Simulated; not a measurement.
The numbers below are computed, except where a source is named.
All-electron atom: Pr4+ in [Xe] 4f0.75 5d0.25 (fractional occupations, a model configuration).

Code: a radial shooting solver on a logarithmic mesh with Libxc functionals. Model: scalar-relativistic Kohn-Sham, B86b exchange with PBE correlation, spin-polarised, spherical densities, finite nucleus; open shells are filled with parallel spins first (spin-orbit coupling, left out, can overturn this in heavy ions); Fermi nuclear charge, rms radius 4.8919 fm.

Energy parts (hartree):
| part | energy |
|---|---|
| total | -9234.8040 |
| kinetic | 9807.7556 |
| electron-nucleus | -22297.5576 |
| Hartree | 3469.7695 |
| exchange-correlation | -214.7715 |

Orbitals (lengths in bohr, moments of r in powers of bohr; r(max) is where P^2 peaks; r(90%) holds 90 % of the orbital's charge):
| orbital | occ. | eigenvalue (hartree) | r(max) | <1/r> | r(90%) | <r^4> |
|---|---|---|---|---|---|---|
| 1s up | 1 | -1538.648 | 0.01541 | 64.68 | 0.0435 | 1.645e-06 |
| 1s down | 1 | -1538.648 | 0.01541 | 64.68 | 0.0435 | 1.645e-06 |
| 2s up | 1 | -249.2026 | 0.08725 | 14.93 | 0.159 | 0.0002699 |
| 2s down | 1 | -249.2020 | 0.08725 | 14.93 | 0.159 | 0.0002699 |
| 2p up | 3 | -223.1866 | 0.07028 | 14.11 | 0.147 | 0.0001982 |
| 2p down | 3 | -223.1862 | 0.07028 | 14.11 | 0.147 | 0.0001982 |
| 3s up | 1 | -55.40580 | 0.2491 | 5.430 | 0.400 | 0.01086 |
| 3s down | 1 | -55.39663 | 0.2491 | 5.431 | 0.400 | 0.01086 |
| 3p up | 3 | -47.16519 | 0.2439 | 5.136 | 0.405 | 0.01135 |
| 3p down | 3 | -47.15603 | 0.2439 | 5.137 | 0.405 | 0.01134 |
| 3d up | 5 | -35.58875 | 0.2007 | 4.872 | 0.387 | 0.009358 |
| 3d down | 5 | -35.58143 | 0.2006 | 4.873 | 0.387 | 0.009349 |
| 4s up | 1 | -12.60635 | 0.5777 | 2.280 | 0.888 | 0.2707 |
| 4s down | 1 | -12.58107 | 0.5777 | 2.280 | 0.888 | 0.2706 |
| 4p up | 3 | -9.89570 | 0.6024 | 2.106 | 0.950 | 0.3515 |
| 4p down | 3 | -9.87043 | 0.6024 | 2.106 | 0.950 | 0.3515 |
| 4d up | 5 | -6.01142 | 0.6312 | 1.850 | 1.07 | 0.5617 |
| 4d down | 5 | -5.98621 | 0.6311 | 1.850 | 1.07 | 0.5622 |
| 4f up | 0.75 | -1.86502 | 0.6559 | 1.377 | 1.52 | 2.381 |
| 4f down | 0 | -1.84093 | 0.6560 | 1.376 | 1.52 | 2.415 |
| 5s up | 1 | -3.02166 | 1.308 | 0.9355 | 2.02 | 7.275 |
| 5s down | 1 | -3.00349 | 1.309 | 0.9341 | 2.02 | 7.310 |
| 5p up | 3 | -2.29297 | 1.451 | 0.8204 | 2.29 | 11.97 |
| 5p down | 3 | -2.27657 | 1.453 | 0.8189 | 2.30 | 12.05 |
| 5d up | 0.25 | -1.34300 | 1.810 | 0.6246 | 3.02 | 35.31 |
| 5d down | 0 | -1.32954 | 1.813 | 0.6229 | 3.03 | 35.60 |

The highest occupied level is 5d up at -36.545 eV. The configuration is held as typed, so some empty levels lie below it. Summed over all electrons, <r^2> = 34.91 bohr^2, which gives a Langevin (diamagnetic) susceptibility term of -27.6 x 10^-6 cm^3/mol. The electron density at the nucleus is 4.338e+05 e/bohr^3 (large components only). Spin moment in Bohr magnetons: 1.

The calculation behind this needed 0.32 s of wall time on one thread (processor not recorded).
